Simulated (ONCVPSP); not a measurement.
**Scattering properties, ONCV potential for sulfur**

ONCVPSP 4.0.1 input, shortened (lines: element, Z, core and valence counts, functional; n l f; lmax; l rc ep ncon nbas qcut; lloc lpopt rc5 dvloc0; l nproj debl; icmod fcfact rcfact), LDA (Perdew-Zunger), scalar-relativistic:

```
  S 16.00    3    2        3      upf
    1    0    2.00
    2    0    2.00
    2    1    6.00
    3    0    2.00
    3    1    4.00
    1
    0    1.15    0.00    3    7    5.30
    1    1.65    0.00    5    8    4.10
    4    5    1.00   -1.00
    0    2    3.80
    1    2    3.40
    0    0.00    0.00
```

The phase is arctan(r·R′/R) of the radial function R(r), unwrapped; energies in Ha, scanned from -2 to 5 Ha. A pole is an energy at which the radial function vanishes at the test radius. The pseudo phase is shifted by a multiple of π to meet the all-electron one at the reference energy, and phase errors are pseudo minus all-electron; the curves can meet again beyond the range given. Levels narrower than the energy grid can be missing from the lists of poles.

Problem. For each channel, where are the poles, and over which energies does the pseudopotential scatter like the atom?

Solution.

| channel | radius (bohr) | reference energy (Ha) | poles, all-electron | poles, pseudo | unbroken range about the reference energy with phases within 0.05 rad | phase error 1 Ha above the reference energy (rad) |
| --- | --- | --- | --- | --- | --- | --- |
| s | 1.17 | -0.64 | none | 4.86 | below 4.8 | -0.002 |
| p | 1.67 | -0.26 | 1.77 | 1.77 | below 4.8 | -0.000 |

Phases in the p channel:

```
E (Ha)  all-electron  pseudo
 -1.98         0.986   0.984
 -1.62         0.837   0.835
 -1.26         0.578   0.576
 -0.90         0.120   0.119
 -0.54        -0.479  -0.480
 -0.18        -0.925  -0.925
  0.18        -1.177  -1.177
  0.54        -1.325  -1.326
  0.90        -1.423  -1.423
  1.26        -1.494  -1.494
  1.62        -1.550  -1.550
  1.98        -1.598  -1.599
  2.34        -1.644  -1.645
  2.70        -1.691  -1.691
  3.06        -1.744  -1.744
  3.42        -1.809  -1.809
  3.78        -1.898  -1.899
  4.14        -2.037  -2.041
  4.50        -2.290  -2.308
  4.86        -2.804  -2.869
```

The ONCVPSP run behind this took 2.4 s of wall time on one thread (processor not recorded).
